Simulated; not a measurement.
Values are calculated unless marked as measured or tabulated.
Q: Ionisation of Ra2+, [Rn], to Ra3+, [Hg] 6p5, under several functionals. Scalar-relativistic Kohn-Sham, spin-unpolarised, spherical densities, point nucleus; a radial shooting solver on a logarithmic mesh with Libxc functionals. Known Delta-SCF values: BP86 33.906 eV; AM05 33.815 eV; PW91 33.853 eV. What does OLYP give, and what is its highest occupied eigenvalue?

A: 33.785 eV by Delta-SCF; the 6p eigenvalue is -28.650 eV. NIST: 31 eV (theoretical).

Beside tabulated values, note that spin-unpolarised runs miss the spin-polarisation part of the exchange energy of open shells, and scalar-relativistic runs lack spin-orbit coupling.

Cost: 18 timed runs behind this took 0.21 to 0.23 s of wall time each (median 0.23 s), on one thread (processor not recorded).
